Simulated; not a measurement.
Results of a calculation; reference values are marked as such.
All-electron atom: Md in [Hg] 5f13.25 6p5.75 7s2 (fractional occupations, a model configuration). Level of theory: scalar-relativistic Kohn-Sham, r2SCAN, spin-unpolarised, spherical densities, finite nucleus; meta-GGA in the generalised Kohn-Sham scheme; Fermi nuclear charge, rms radius 5.89 fm (estimated from 0.836 A^(1/3) + 0.57 fm) (a radial shooting solver on a logarithmic mesh with Libxc functionals).

Normalised radial functions P(r) = r R(r), r in bohr:

r              6d
0.001349   0.0000
0.001888   0.0000
0.002621   0.0001
0.003668   0.0002
0.005132   0.0005
0.007124   0.0012
0.00997    0.0028
0.01395    0.0064
0.01937    0.0135
0.0271     0.0270
0.03762    0.0484
0.05264    0.0756
0.07367    0.0923
0.1023     0.0690
0.1431    -0.0146
0.2002    -0.1114
0.278     -0.1053
0.389      0.0488
0.5443     0.1913
0.7556     0.1186
1.057     -0.1400
1.48      -0.3840
2.054     -0.4938
2.874     -0.4958
4.022     -0.4295
5.583     -0.3095
7.813     -0.1603
10.93     -0.0545
15.18     -0.0190

6d (empty): eigenvalue -0.124 eV, 3 radial nodes at r = 0.137, 0.357, 0.894 bohr, <r> = 3.81 bohr, 90 % of the charge inside 6.36 bohr.

The run behind this took 0.2 s of wall time on one thread (processor not recorded).
